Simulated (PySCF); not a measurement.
Predicted microwave data (PBE0-D3(BJ)/def2-SVP geometry optimisation, gas phase in PySCF) for one isomer of CH9GeNSi:

```
Rotational constants : A = 6247, B = 1901, C = 1574 MHz
Dipole components    : |μa| = 1.36 D, |μb| = 0.04 D, |μc| = 0.87 D
Inertial defect      : -25.63 u·Å²
κ                    : -0.86
```

Question: Which candidate fits, each taken in the one conformer that was computed?
A. `[NH2:1][GeH2:2][CH2:3][SiH3:4]` with H–N1–Ge2–C3 71° and -161°, N1–Ge2–C3–Si4 37°
B. `[CH3:1][GeH2:2][NH:3][SiH3:4]` with C1–Ge2–N3–Si4 164°
C. `[NH2:1][SiH2:2][CH2:3][GeH3:4]` with H–N1–Si2–C3 62° and -156°, N1–Si2–C3–Ge4 41°

Answer: A. It is [NH2][GeH2][CH2][SiH3], an asymmetric top, point group C1. The candidates at the same level (rigid rotor, commonest isotopes):

```tsv
SMILES	A (MHz)	B (MHz)	C (MHz)	μa (D)	μb (D)	μc (D)	Δ (u·Å²)	point group	rotor
[NH2][GeH2][CH2][SiH3]	6247	1901	1574	1.36	0.04	0.87	-25.63	C1	asymmetric top
[CH3][GeH2][NH][SiH3]	10815	1518	1394	1.41	1.20	0.17	-17.06	C1	near-prolate asymmetric top
N[SiH2][CH2][GeH3]	6961	1606	1398	0.95	0.47	0.83	-25.75	C1	near-prolate asymmetric top
```

`N[SiH2][CH2][GeH3]` has B 15 % too low; `[CH3][GeH2][NH][SiH3]` has A 73 % too high. No structure here is proved a minimum.

Cost: 3 timed runs behind this (PBE0-D3(BJ)/def2-SVP geometry optimisation; inputs of 13 atoms) needed 51 to 66 s of wall time each, on one thread of Arm Neoverse V2 (where recorded). Some hosts were shared with other jobs.
